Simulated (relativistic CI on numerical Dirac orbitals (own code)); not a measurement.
# Slater and spin-orbit integrals, Fl10+

Computed by Dirac-Coulomb-Breit CI, separate exchange-only KLI orbitals for each configuration, a model potential for QED, unscaled Slater integrals (own radial code, finite nucleus).

Slater integrals F^k, G^k are unscaled and averaged over j, outside the closed core [Xe] 4f14 5d10 5f14 6s2; ζ comes from projecting the Hamiltonian with its Breit term on Σ l·s of the shell.

- 6p⁶6d⁴: F^2(6d,6d) = 82844, F^4(6d,6d) = 57177, ζ(6d) = 18430 cm⁻¹; <r>(6d) = 1.308, <r^2>(6d) = 1.905 (bohr units).
- 6p⁶6d³7s: F^2(6d,6d) = 82984, F^4(6d,6d) = 57264, ζ(6d) = 18722, G^2(6d,7s) = 40132 cm⁻¹; <r>(6d) = 1.304, <r^2>(6d) = 1.896, <r>(7s) = 1.688, <r^2>(7s) = 3.145 (bohr units).
- 6p⁶6d³6f: F^2(6d,6d) = 83061, F^4(6d,6d) = 57318, ζ(6d) = 18858, F^2(6d,6f) = 61885, F^4(6d,6f) = 40106, G^1(6d,6f) = 66909, G^3(6d,6f) = 42736, G^5(6d,6f) = 31185, ζ(6f) = 1447 cm⁻¹; <r>(6d) = 1.303, <r^2>(6d) = 1.891, <r>(6f) = 1.771, <r^2>(6f) = 3.508 (bohr units).

Q: Give the Racah parameters of the d shell in 6p⁶6d⁴.

A: B = F²/49 − 5F⁴/441 = 1042 cm⁻¹ and C = 35F⁴/441 = 4538 cm⁻¹.

Averages of the first 10 configurations, taken without configuration mixing, which lowers the lowest level and can move excited configurations by several eV; other configurations of the list can lie among them:

```
Configuration  Parity  States  Average energy above the lowest level (eV)
       6p⁶6d⁴    even     210                                        15.1
     6p⁶6d³7s    even     240                                        33.2
     6p⁶6d³6f     odd    1680                                        73.1
     6p⁶6d³7p     odd     720                                        59.4
   6p⁶6d²7s7p     odd     540                                        78.1
       6p⁵6d⁵     odd    1512                                        95.5
   6p⁶6d²6f7s     odd    1260                                        92.4
     6p⁶6d³6g    even    2160                                       115.8
     6p⁶6d³8p     odd     720                                       102.4
     6p⁵6d⁴7s     odd    2520                                       113.7
```

The calculation behind this took 4.1 s on one thread of Arm Neoverse V2. The host was shared, so the time is rough.
